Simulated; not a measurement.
A made-up structure of CH4F2Si, closed shell:

```xyz
8
angstrom
F 0.9191 -0.7847 1.4756
C 0.8885 0.0062 0.3623
F 1.7441 -0.5419 -0.5505
Si -0.8915 0.0681 -0.3547
H 1.2999 0.9824 0.6468
H 2.4563 -1.0295 -0.8388
H -1.3067 -1.3137 -0.6912
H -0.8711 0.9275 -1.5639
```

It is relaxed with PBE-D4/def2-SVP and then PBE0-D4/def2-TZVP. Atoms count as bonded within 1.22 times the sum of their covalent radii (H–H: 0.88 Å). The end point is not checked to be a true minimum.

(1) Does its bonding change? (Judge from chemistry; the calculation decides.)

Answers

(1) The calculation gives: Yes. Formed: none; broken: C2–F3.

Where it ends: The first stage lowers the energy by 4.33 eV in 27 steps. It ends as a complex of CH₃FSi ([F][CH][SiH2]) + HF:
```csv
atom,x (Å),y (Å),z (Å)
F1,1.1147,-1.1449,0.3051
C2,0.4741,-0.0814,-0.2543
F3,3.7326,-0.6007,-0.0287
Si4,-1.2326,0.0815,-0.3225
H5,1.1780,0.6450,-0.6487
H6,2.8975,-0.9516,0.1720
H7,-2.1563,-0.9275,0.2244
H8,-1.7693,1.2940,-0.9619
```

Labels in which every atom is bracketed show which atoms are joined, not bond orders.

For scale, one of the runs: PBE0-D4/def2-TZVP relaxation, 154 basis functions, launched by `dft run in.yaml --threads 2 --pin off --events-out ev --progress --plain --max-ram 4352MiB`. The run took about 30 s on 2 CPU threads of an Arm Neoverse V2 (shared host).
